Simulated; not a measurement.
Reaction (formal exchange of groups at the Nb–C bond): `[CH3][Nb]([OH])([F])=[S]` + `NCN` → `[NH2][Nb]([OH])([F])=[S]` + `CCN`

Computed with an electronic-structure code on PBE0-D4/def2-TZVP structures; ΔE is electronic, products minus reactants. CCSD(T)/CBS adds triple-zeta CCSD(T) − MP2 to the extrapolated MP2 energy (def2 sets, frozen cores). Functionals use def2-TZVPP. B3LYP here is the variant with VWN-RPA as its local correlation; programs differ in this. HSE06 is defined as in plane-wave codes. Elements past krypton have def2 core potentials. For Nb outer-core shells are correlated without core-valence functions, which leaves a few kJ/mol of doubt a bond. Each species was taken in one conformer, which may not be the lowest.

```
             level  ΔE (kcal/mol)  difference from CCSD(T)/CBS
       LDA (SPW92)          -27.7                          0.2
            PBE-D4          -27.4                          0.5
         revPBE-D4          -27.6                          0.3
           BLYP-D4          -28.4                         -0.5
         r2SCAN-D4          -28.2                         -0.3
            B97M-V          -28.4                         -0.5
           PBE0-D4          -27.5                          0.4
        r2SCANh-D4          -28.1                         -0.2
          HSE06-D4          -27.4                          0.5
          BHLYP-D4          -28.3                         -0.4
      CAM-B3LYP-D4          -28.7                         -0.8
           ωB97X-V          -28.0                         -0.1
            B2PLYP          -28.6                         -0.7
          PBE-QIDH          -28.1                         -0.2
               PBE          -27.3                          0.6
            revPBE          -27.0                          0.9
              BLYP          -28.0                         -0.1
            r2SCAN          -28.2                         -0.3
              PBE0          -27.4                          0.5
             B3LYP          -28.1                         -0.2
           r2SCANh          -28.1                         -0.2
           r2SCAN0          -28.0                         -0.1
             HSE06          -27.3                          0.6
             BHLYP          -28.2                         -0.3
         CAM-B3LYP          -28.6                         -0.7
RPA@PBE/def2-TZVPP          -27.3                          0.6
       HF/def2-SVP          -28.4                         -0.5
      MP2/def2-SVP          -30.7                         -2.8
     CCSD/def2-SVP          -29.0                         -1.1
  CCSD(T)/def2-SVP          -29.5                         -1.6
     HF/def2-TZVPP          -28.0                         -0.1
    MP2/def2-TZVPP          -28.9                         -1.0
SCS-MP2/def2-TZVPP          -28.5                         -0.6
   CCSD/def2-TZVPP          -27.5                          0.4
CCSD(T)/def2-TZVPP          -27.7                          0.2
     HF/def2-QZVPP          -28.0                         -0.1
SCS-MP2/def2-QZVPP          -28.6                         -0.7
      HF/CBS(def2)          -28.0                         -0.1
     MP2/CBS(def2)          -29.0                         -1.1
    CCSD/CBS(def2)          -27.6                          0.3
       CCSD(T)/CBS          -27.9                            0
```

Largest T1 diagnostic among the species: 0.023, so the coupled-cluster value is less sure than usual.

At CCSD(T), def2-SVP lies −1.7 kcal/mol from the extrapolated value and def2-TZVPP +0.1 kcal/mol. Leaving LDA and LC-ωPBE aside and taking each functional with its dispersion term where it has one, the values spread over 1.3 kcal/mol, from CAM-B3LYP-D4 to HSE06-D4.

CCSD(T)/CBS has its own doubt, a few kJ/mol and more with outer-core shells, so smaller differences from it don't rank the levels.

Wall times of runs on species here (8 to 10 atoms): revPBE-D4/def2-TZVPP single point (4 runs), 0.9 to 1.6 s each on 2 to 4 threads; HSE06-D4/def2-TZVPP single point, 1.5 s on 4 threads; LC-wPBE/def2-TZVPP single point (2 runs), 1.9 to 2 s each on 2 to 4 threads; r2SCANh-D4/def2-TZVPP single point (4 runs), 1.8 to 3.5 s each on 2 to 4 threads; PBE0-D4/def2-TZVP relaxation (4 runs), 7.5 to 17 s each on 2 to 4 threads; PBE0-D4/def2-TZVP vibrational analysis (4 runs), 47 to 89 s each on 2 to 4 threads. They ran on Arm Neoverse V1 or Intel Xeon 6975P-C (where recorded). Some hosts were shared, and the program was a development build.
